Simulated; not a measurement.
`C=C[SiH2]N` + HBr → `C=C[SiH2]Br` + NH₃  (ligand exchange at the Si–N bond)

Gas-phase electronic energies from the program, PBE0-D4/def2-TZVP geometries. CCSD(T)/CBS adds triple-zeta CCSD(T) − MP2 to the extrapolated MP2 energy (def2 sets, frozen cores). This one scheme is used for every species. Functionals use def2-TZVPP. For Br outer-core shells are correlated without core-valence functions, which leaves a few kJ/mol of doubt a bond. Scalar relativity is left out up to krypton. One conformer a species, not always the lowest.

`C=C[SiH2]N`:

Z-matrix (Å, degrees):
```
Si
C 1 1.865
N 1 1.715 2 114.9
H 1 1.488 2 108.4 3 -120.8
H 1 1.488 2 108.4 3 120.8
C 2 1.330 1 123.1 3 0.1
H 2 1.091 1 118.8 3 -179.9
H 3 1.006 1 121.5 2 75.9
H 3 1.006 1 121.5 2 -76.3
H 6 1.087 2 122.6 1 180.0
H 6 1.087 2 121.2 1 -0.0
```

HBr:

```xyz
2

Br   -0.014    0.291   -0.648
H     0.014   -0.291    0.648
```

`C=C[SiH2]Br`:

Z-matrix (Å, degrees):
```
Si
C 1 1.848
Br 1 2.229 2 110.1
H 1 1.482 2 112.1 3 117.9
H 1 1.482 2 109.5 3 -118.7
C 2 1.330 1 121.7 3 117.7
H 2 1.088 1 119.3 3 -62.5
H 6 1.087 2 121.7 1 -0.8
H 6 1.086 2 122.2 1 179.3
```

NH₃:

```xyz
4

N    -0.159   -0.158   -0.171
H    -0.721    0.459    0.403
H     0.395   -0.726    0.458
H     0.485    0.425   -0.691
```

```tsv
level	ΔE (eV)
LDA (SPW92)	-0.44
BHLYP	-0.49
```

(1) What does CCSD(T)/CBS give? (Estimate.)

Largest T1 diagnostic among the species: 0.011.

Results:

(1) The program gave: -0.55 eV. The listed levels differ from it by 0.11, 0.06 eV.

At CCSD(T), def2-SVP lies +0.10 eV from the extrapolated value and def2-TZVPP +0.05 eV. Leaving LDA and LC-ωPBE aside and taking each functional with its dispersion term where it has one, the values, not all of them listed here, spread over 0.11 eV, from HSE06-D4 to CAM-B3LYP-D4. LDA lies +0.11 eV from PBE without D4.

CCSD(T)/CBS has its own doubt, a few kJ/mol and more with outer-core shells, so smaller differences from it don't rank the levels.

Wall times of runs on species here (2 to 11 atoms): LC-wPBE/def2-TZVPP single point (2 runs), 0.55 to 0.75 s each on 2 threads; CAM-B3LYP-D4/def2-TZVPP single point (4 runs), 0.53 to 7.5 s each on 2 to 4 threads; B3LYP-D4/def2-TZVPP single point (4 runs), 0.55 to 11 s each on 2 to 4 threads; HSE06-D4/def2-TZVPP single point, 7.5 s on 2 threads; PBE0-D4/def2-TZVP relaxation (4 runs), 2.4 to 64 s each on 2 to 4 threads; PBE0-D4/def2-TZVP vibrational analysis (4 runs), 3.5 s to 5.3 min each on 2 to 4 threads. They ran on AMD EPYC 7R13 or Intel Xeon at 2.6 GHz (where recorded). Some hosts were shared, and the program was a development build.
